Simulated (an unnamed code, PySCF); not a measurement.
Gas-phase reaction R1 → P1, each structure at its B3LYP-D3(BJ)/def2-TZVP stationary point, reached from a drawn start; harmonic modes at that level show minima.
R1, H2O3S (SMILES O=S(O)O) (charge 0, multiplicity 1):
```csv
atom,x (Å),y (Å),z (Å)
O,1.1465,-0.3478,0.7522
S,-0.2628,0.4683,0.6530
O,-0.0789,1.4461,-0.4114
O,-1.2386,-0.6827,0.0324
H,1.6281,-0.2438,-0.0872
H,-1.1942,-0.6401,-0.9390
```
P1, H2O3S (SMILES O=[SH](=O)O) (charge 0, multiplicity 1):
```xyz
6

O     -1.3182    -0.6146    -0.9107
S     -0.4285     0.0463    -0.0201
O     -0.2915     1.4689     0.0402
O      1.0226    -0.5901    -0.2351
H     -0.6769    -0.4089     1.2269
H      1.6926     0.0984    -0.1013
```

P less R. No zero-point or thermal terms. One arrangement of each flexible species, with no search for the lowest.

Correlated levels freeze the cores.

Programs: unnamed code (Gaussian orbitals); PySCF for the D3/D4 terms. All values are computed, each at the level named.

| level | reaction energy (kJ/mol) |
|---|---|
| HF/aug-cc-pV(T+d)Z | 19.9 |
| PBE-D3(BJ)/def2-TZVPPD | 34.5 |
| revPBE-D4/def2-TZVPPD | 33.9 |
| B3LYP-D3(BJ)/def2-TZVPPD | 37.0 |
| PBE0/def2-TZVPPD | 25.5 |
| PBE0-D3(BJ)/def2-TZVPPD | 25.2 |
| CAM-B3LYP/def2-TZVPPD | ? |
| B2PLYP-D3(BJ)/def2-TZVPPD | ? |
| CCSD(T)/aug-cc-pV(T+d)Z | ? |

Task: Fill in the missing entries.

Result: 
- CAM-B3LYP/def2-TZVPPD, reaction energy (kJ/mol): 34.8
- B2PLYP-D3(BJ)/def2-TZVPPD, reaction energy (kJ/mol): 30.1
- CCSD(T)/aug-cc-pV(T+d)Z, reaction energy (kJ/mol): 31.0

The unnamed code is a program for electronic structure.
